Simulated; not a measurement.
Input (wB97X-V/def2-TZVPD):

Input:
```yaml
crystal:
  periodic: [false, false, false]
  atoms:
    - {symbol: Pb, position_ang: [-0.00000000, -0.00000000, -0.17080970]}
    - {symbol: O, position_ang: [0.00000000, 0.00000000, 1.75079948]}
basis:
  gaussian:
    orbitals: def2-TZVPD
hamiltonian:
  xc: {name: wB97X-V}
magnetization: {spin_polarized: true, initial_magnetization: 2}
```

Output:

```
WARN dft: RAYON_NUM_THREADS=1 ignored (pool sized by the plan → 1); use --threads N
Functional definition: wB97X-V
integrals: 0.03 GiB planned
648 factors; their error is unknown
integrals: 0.07 GiB planned
203 factors; integrals over basis functions are off by at most 2.2e-5 eV
mean field: 0.47 GiB planned
mean field evaluation 1: about -7285.2981 eV, gradient 3.8e1 eV
mean field evaluation 2: about -7257.8028 eV, gradient 9.0e1 eV
mean field evaluation 4: about -7291.2444 eV, gradient 2.4e0 eV
mean field evaluation 8: about -7291.2963 eV, gradient 1.2e-1 eV
mean field evaluation 16: about -7291.3254 eV, gradient 3.4e-4 eV
mean field evaluation 32: about -7291.6085 eV, gradient 1.2e-1 eV
mean field evaluation 64: about -7291.6071 eV, gradient 4.7e-6 eV
mean field -7291.60710223 eV, -267.9616185782 hartree, gradient 4.7e-6 eV, S^2 2.007714; 4 other end points of the search recorded, 0 dependent functions left out
reference -7291.60710199 eV, -267.9616185693 hartree; 16, 14 occupied and 80, 82 virtual orbitals, 648 factors
Total energy: -7291.60710199 eV, -267.9616185693 hartree
```
